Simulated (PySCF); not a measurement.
How methods differ on the ionisation energy of Cf(63+)

Cf(63+) [Ar] 3d10 4s2 4p5 [4p1/2^2 4p3/2^3, M_J = 3/2] → Cf(64+) [Ar] 3d10 4s2 4p4 [4p1/2^2 4p3/2^2, M_J = 2], as a difference of total energies. Calculation: PySCF 2.14, in an even-tempered Gaussian basis (15 s from 12 bohr⁻², ratio 2.8; 14 p from 15 bohr⁻², ratio 2.8; 8 d from 27 bohr⁻², ratio 2.8; 4 f from 66 bohr⁻², ratio 3); the two-component X2C-1e Hamiltonian. Correlated levels: [Ne] frozen; the 66 highest virtual spinors dropped. "Screened" scales the spin-orbit matrix elements by Boettger's factors to mimic the two-electron term; Breit and QED terms are absent.

| method | ionisation energy (eV) |
| --- | --- |
| GHF (spin-free) | 4509.4 |
| GMP2 (spin-free) | 4510.8 |
| GHF (screened spin-orbit) | 4397.9 |
| GMP2 (screened spin-orbit) | 4399.3 |

Breit and QED terms and the two-electron picture change are absent.

The spin-free rows relax to the high-spin LS determinant and lack the spin-orbit shift.

The labels give the starting determinants; with spin-orbit coupling the two ends relaxed to ⟨J²⟩ = 3.75, ⟨L²⟩ = 2.25, ⟨S²⟩ = 1.00 and ⟨J²⟩ = 6.00, ⟨L²⟩ = 3.51, ⟨S²⟩ = 1.57.

For comparison: 4407 ± 19 eV (theoretical estimate listed by NIST; NIST Atomic Spectra Database, ionization energies).
